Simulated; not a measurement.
Reactions of ClFGeH3NO, SMILES `[NH2][Ge]([OH])([F])[Cl]`.

Program: an electronic-structure code. Geometries: PBE0-D4/def2-TZVP. ΔE: electronic, gas phase. CBS: MP2 limit from def2 TZ/QZ plus the TZ coupled-cluster correction, frozen cores. This one scheme is used for every species. DFT in def2-TZVPP. Open shells (•) are unrestricted, without spin–orbit coupling. For Ge outer-core shells are correlated without core-valence functions, which leaves a few kJ/mol of doubt a bond. Scalar relativity is left out up to krypton. Each species was taken in one conformer, which may not be the lowest.

| reaction | HF/CBS(def2) (kcal/mol) | ωB97X-V (kcal/mol) | MP2/CBS(def2) (kcal/mol) | CCSD(T)/CBS(def2) (kcal/mol) |
| --- | --- | --- | --- | --- |
| `[NH2][Ge]([OH])([F])[Cl]` + H₂O → `[OH][Ge]([OH])([F])[Cl]` + NH₃ | -5.0 | -4.0 | -2.5 | -2.8 |
| `[NH2][Ge]([OH])([F])[Cl]` + H–F → `[OH][Ge]([F])([F])[Cl]` + NH₃ | -11.7 | -9.2 | -6.0 | -6.8 |
| `[NH2][Ge]([OH])([F])[Cl]` → `[F][Ge][Cl]` + `NO` | 84.2 | 81.4 | 88.5 | 82.4 |
| `[NH2][Ge]([OH])([F])[Cl]` + H₂ → `[NH2][GeH]([F])[Cl]` + H₂O | 4.0 | 5.9 | 6.3 | 5.3 |
| `[NH2][Ge]([OH])([F])[Cl]` + `C[Si]C` → `[CH3][Ge]([NH2])([OH])[Cl]` + `C[Si]F` | -24.4 | -25.3 | -27.4 | -26.5 |
| `[NH2][Ge]([OH])([F])[Cl]` + CH₃OH → `C[O][Ge]([OH])([F])[Cl]` + NH₃ | -4.4 | -4.3 | -4.2 | -4.3 |
| `[NH2][Ge]([OH])([F])[Cl]` → `[NH2][Ge]([F])[Cl]`• + `[OH]`• | 78.4 | 108.4 | 119.5 | 111.7 |
| `[NH2][Ge]([OH])([F])[Cl]` → `[NH2][Ge][Cl]` + `OF` | 145.2 | 135.9 | 145.0 | 136.5 |
| `[NH2][Ge]([OH])([F])[Cl]` + CH₄ → `[CH3][Ge]([NH2])([OH])[Cl]` + H–F | 23.5 | 19.0 | 15.0 | 15.8 |
| `[NH2][Ge]([OH])([F])[Cl]` + CH₄ → `[CH3][Ge]([NH2])([OH])[F]` + HCl | 22.7 | 20.1 | 19.2 | 18.5 |

Largest T1 diagnostic: 0.014, for `[NH2][Ge]([F])[Cl]`•.

Wall-clock times of runs on species here (2 to 11 atoms): PBE0-D4/def2-TZVPP single point (22 runs), 0.05 to 7.5 s each; PBE0-D4/def2-TZVP vibrational analysis (18 runs), 0.15 s to 4.4 min each. They ran on 2 to 4 threads of various AMD EPYC, Arm Neoverse and Intel Xeon processors (where recorded). Some hosts were shared with other jobs. The program was a development build.
